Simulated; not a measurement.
Calculated with an electronic-structure code (gas phase, PBE0-D4/def2-TZVP geometries, no zero-point term in ΔE). CCSD(T)/CBS adds triple-zeta CCSD(T) − MP2 to the extrapolated MP2 energy (def2 sets, frozen cores). Functionals use def2-TZVPP. B3LYP here is the variant with VWN-RPA as its local correlation; programs differ in this. For Ga outer-core shells are correlated without core-valence functions, which leaves a few kJ/mol of doubt a bond. Scalar relativity is left out up to krypton. Each species was taken in one conformer, which may not be the lowest.

Consider the redistribution: `[OH][Ga]([SH])[SiH2]F` + `C[N](C)[AlH][Cl]` → `C[N](C)[Ga]([OH])[SH]` + `F[SiH2][AlH][Cl]`.

```
             level  ΔE (kJ/mol)
           PBE0-D4         82.0
               PBE         85.8
            r2SCAN         88.7
             B3LYP         90.0
CCSD(T)/def2-TZVPP         78.6
     HF/def2-QZVPP         79.8
SCS-MP2/def2-QZVPP         80.6
      HF/CBS(def2)         79.8
```

Problem. What does CCSD(T)/CBS give? (Estimate.)

Solution. The program gave: +79.3 kJ/mol. The listed levels differ from it by 2.7, 6.5, 9.4, 10.7, -0.7, 0.5, 1.3, 0.5 kJ/mol.

Largest T1 diagnostic among the species: 0.014.

CCSD(T)/CBS has its own doubt, a few kJ/mol and more with outer-core shells, so smaller differences from it don't rank the levels.

Wall times of runs on species here (7 to 14 atoms): PBE0-D4/def2-TZVPP single point (4 runs), 1.7 to 4.2 s each on 2 to 4 threads, plus one NVIDIA H100 GPU for one of the runs; PBE0-D4/def2-TZVP vibrational analysis (3 runs), 51 s to 2.5 min each on 2 to 4 threads. They ran on various AMD EPYC, Arm Neoverse and Intel Xeon processors (where recorded). Some hosts and some GPUs were shared with other jobs. The program was a development build.
